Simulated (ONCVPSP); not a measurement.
# What one change does to a pseudopotential (curium (Cm), ONCV)

Cm (Z = 96), optimised norm-conserving Vanderbilt (ONCV), made with ONCVPSP 4.0.1 (PBE, scalar-relativistic). Core [Xe] 4f14 5d10 6s2, reference 5f7 6p6 6d1 7s2. Waves: 7s: rc 3.55 bohr, ncon 4, nbas 8, qcut 1.4 1/bohr, 1 projector; 6p: rc 2.80 bohr, ncon 3, nbas 6, qcut 5.1 1/bohr, 2 projectors, debl 0.7 Ha; 6d: rc 3.05 bohr, ncon 5, nbas 9, qcut 4.4 1/bohr, 2 projectors, debl 2.3 Ha; 5f: rc 1.35 bohr, ncon 4, nbas 9, qcut 13.7 1/bohr, 3 projectors, debl 0.9 Ha. Local part: polynomial inside 1.25 bohr (lpopt 5, dvloc0 0 Ha). Core correction: Teter function, fcfact 1.75, rcfact 1.15.

In the p channel the program set the typed energies aside and used -0.954, 0.250 Ha.

All-electron outer shells of the reference configuration (PBE, scalar-relativistic, ld1.x):

```tsv
shell	level (eV)	outermost node (bohr)	outermost maximum (bohr)
6s	-56.05	0.72	1.23
6p	-25.95	0.82	1.49
5f	-6.80	0.40	0.91
7s	-4.53	1.60	3.23
6d	-2.01	0.98	2.25
```

Change: all radii but the core radius scaled by about 0.89 (s 3.14, p 2.48, d 2.70, f 1.20 bohr); local potential polynomial inside 1.10 bohr (lpopt 5, dvloc0 0 Ha).

Cutoffs: the cutoffs (Ha) at which the residual kinetic energy of the hardest occupied pseudo-wave falls to 1 and 0.1 mHa per electron; they do not see the model core or the augmentation charge, which bear on the density cutoff. Errors are all-electron minus pseudo energies relative to the spin-unpolarised reference configuration.

Q: What does the change do?

A: The potential gets neither clearly harder nor softer (65 Ha and 74 Ha → 70 Ha and 79 Ha); the bound ghosts move from f, s to p, s; the lowest positive-energy flag moves from p at 13.1 eV to d at 76.9 eV; of the 3 tests that both files solve, the error grows in 1 and shrinks in 2 by more than 15 % and 0.3 meV (median size 4.8 → 14.7 meV).

```csv
quantity,base,changed
"cutoff, loose",65 Ha,70 Ha
"cutoff, tight",74 Ha,79 Ha
loose cutoff by channel,"s 7.2 Ha, p 6.0 Ha, d 5.7 Ha, f 65 Ha","s 8.5 Ha, p 5.5 Ha, d 5.6 Ha, f 70 Ha"
bound ghosts,"s, f","s, p"
GHOST(+) flags under 300 eV,"p at 13.1 eV, d at 110.5 eV",d at 76.9 eV
tests with a reliable result,3 of 4,3 of 4
"error for 5f7 6p6 6d1 7s1, meV [ΔE 7.14 eV]",-4.8,-3.4
"error for 5f7 6p6 6d1 7s0, meV [ΔE 19.97 eV]",-33,-15
"error for 5f7 6p6 6d2 7s0, meV [ΔE 9.30 eV]",+2.4,-15
"rms error of d²Exc/dni dnj with the model core, mHa",3.73,3.72
```

 A true bound ghost makes a file unfit for plane-wave use even where its test errors are small: the radial tests pick states by their node count and pass the ghost by.

Time and hardware: of two timed runs behind this, the shorter took 7.5 s of wall time and the longer 8 s, on one thread (processor not recorded).
